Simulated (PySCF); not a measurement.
Spectrum to structure. The calculation used PySCF 2.14.0, density-fitted response routines, TDDFT wB97X-D/def2-SVPD, vertical, gas phase, core orbitals frozen in the response. Geometries: PBE0-D3(BJ)/def2-SVP, one conformer each.

```
state  E (eV)       f  main configurations (H = HOMO, L = LUMO)
   S1    4.68  0.0060                                 H→L (95%)
   S2    5.50  0.0027                               H→L+1 (97%)
   S3    6.15  0.0000                               H-2→L (96%)
   S4    6.74  0.0005                             H-1→L+1 (96%)
   S5    6.95   0.042                               H-1→L (98%)
   S6    7.57   0.065                               H→L+2 (95%)
   S7    8.34   0.164                             H-2→L+1 (94%)
   S8    8.64   0.017                               H→L+3 (95%)
   S9    8.74   0.058                             H-1→L+2 (84%)
  S10    8.94   0.015     H-5→L (45%), H-3→L (17%), H→L+4 (15%)
```

Problem. Which structure fits?
A. `BB(C)C`
B. `CC=C1CC1`
C. `C1C[C@H]2C[C@@H]12`

Solution. A. Its S1, at 4.68 eV, is the lowest among the candidates; the nearest of the others has S1 at 6.94 eV. S1 is HOMO→LUMO (95%). Löwdin shares by element: HOMO boron 59%, carbon 21% (atoms not listed hold the other 20%); LUMO boron 64%, hydrogen 22% or more. At the same level the other candidates give, for their lowest levels:
- `C1C[C@H]2C[C@@H]12`: 7.59 eV (f 0.003); 7.96 eV (f 0.006); 8.25 eV (f 0.081); 8.28 eV (f 0.000); 8.37 eV (f 0.013); T1 7.50 eV; HOMO -9.24, LUMO 2.62 eV
- `CC=C1CC1`: 6.94 eV (f 0.000); 7.10 eV (f 0.020); 7.10 eV (f 0.540); 7.58 eV (f 0.002); 7.69 eV (f 0.005); HOMO -8.79, LUMO 2.15 eV
Triplets come from the Tamm–Dancoff approximation.

Timing: 3 timed runs behind this (TDDFT wB97X-D/def2-SVPD; inputs of 12 to 13 atoms) took 18 to 37 s of wall time each, on one thread (processor not recorded).
